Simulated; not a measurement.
Born–Oppenheimer molecular dynamics of C$_{2}$H$_{6}$Al$_{2}$ (10 atoms, charge 0, multiplicity 1). It starts at the highest image of a converged band. Of that band: The profile has 2 maxima (images 3, 7) with wells between them (image 6): this band takes more than one step, which may be the mechanism or a detour left from its start path. Neighbouring images differ by up to 2.0 eV, so the band resolves the path poorly. A vibrational analysis at the climbing image gives one clearly imaginary mode, 493i cm⁻¹: a first-order saddle point.

Computed with RKS r2SCANh-D4/def2-SVP.

* ensemble: NVE (velocity Verlet)
* time step: 0.5 fs
* steps asked: 200
* starting velocities drawn for: 300 K
* seed: 7821

First frame:

```xyz
10
Properties=species:S:1:pos:R:3
Al -1.389 1.325 -0.158
C 0.180 0.512 0.497
C 1.302 -0.226 0.819
Al 0.293 -1.477 -0.355
H -2.706 0.905 0.603
H -1.216 2.291 -1.395
H 1.406 0.589 -0.113
H 2.022 0.096 1.590
H 0.772 -1.514 -1.864
H -0.664 -2.501 0.377
```

Q: How far do the bonds stretch over the last three quarters of this one trajectory? (Pairs bonded in most of those frames.)

A: 
| bond | mean (Å) | spread (Å) | shortest | longest |
| --- | --- | --- | --- | --- |
| Al1–C2 | 2.015 | 0.041 | 1.90 | 2.07 |
| Al1–H5 | 1.595 | 0.020 | 1.56 | 1.63 |
| Al1–H6 | 1.598 | 0.028 | 1.54 | 1.64 |
| C2–C3 | 1.368 | 0.016 | 1.34 | 1.40 |
| C2–H7 | 1.145 | 0.064 | 1.03 | 1.28 |
| C3–Al4 | 1.922 | 0.055 | 1.84 | 2.04 |
| C3–H8 | 1.132 | 0.059 | 1.02 | 1.24 |
| Al4–H9 | 1.588 | 0.014 | 1.56 | 1.62 |
| Al4–H10 | 1.644 | 0.108 | 1.45 | 1.88 |

Mean temperature of the second half: 1351 K. The conserved energy stayed within 0.27 meV per atom of its start (net change -0.063 meV per atom), so the integration is sound. The system heated up, since it started high on the potential surface and ran downhill. A run of 0.1 ps of so small a system gives no equilibrium averages. The orbitals stay closed-shell, which can raise the energy where a bond breaks towards radicals; this wasn't checked here.

The run took 11 min on 2 threads of Arm Neoverse V1 (shared host), peak memory 0.21 GiB.
